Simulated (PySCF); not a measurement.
Mapped SMILES: `[CH3:1][CH2:2][O:3][SiH2:4][GeH2:5][GeH3:6]` (H(Xn): hydrogen on atom n).

Geometry: PBE0-D3(BJ)/def2-SVP; GIAO absolute shieldings from PySCF 2.14, gas phase, non-relativistic, averaged over equivalent atoms.

At PBE0/pcSseg-1 (217 basis functions, 77 s wall time on 1 thread of an Arm Neoverse V1, shared host):
| atoms | σ (ppm) |
| --- | --- |
| C2 | 118.8 |
| C1 | 164.4 |
| O3 | 305.2 |
| Si4 | 364.0 |
| Ge6 | 1651.6 |
| Ge5 | 1681.2 |
| H(Si4) | 25.94 |
| H(Ge6) | 27.59 |
| H(C2) | 27.67 |
| H(Ge5) | 27.75 |
| H(C1) | 30.00 |

Q: Predict the values at CAM-B3LYP/pcSseg-1 on the same geometry.

A: 
| atoms | σ at CAM-B3LYP/pcSseg-1 | change |
| --- | --- | --- |
| C2 | 116.7 | -2.1 |
| C1 | 162.3 | -2.1 |
| O3 | 307.3 | +2.1 |
| Si4 | 357.3 | -6.7 |
| Ge6 | 1638.8 | -12.8 |
| Ge5 | 1661.2 | -20.0 |
| H(Si4) | 26.17 | +0.23 |
| H(Ge6) | 27.71 | +0.12 |
| H(C2) | 27.74 | +0.07 |
| H(Ge5) | 27.88 | +0.13 |
| H(C1) | 30.03 | +0.03 |

The largest change is at Ge5 (germanium bonded to Ge, Si, 2 H). Cost: 217 basis functions, 81 s wall time on 1 thread of an Arm Neoverse V1, shared host.

Relativistic effects, spin–orbit coupling among them, are left out; they matter for Ge and for the light atoms bonded to it.
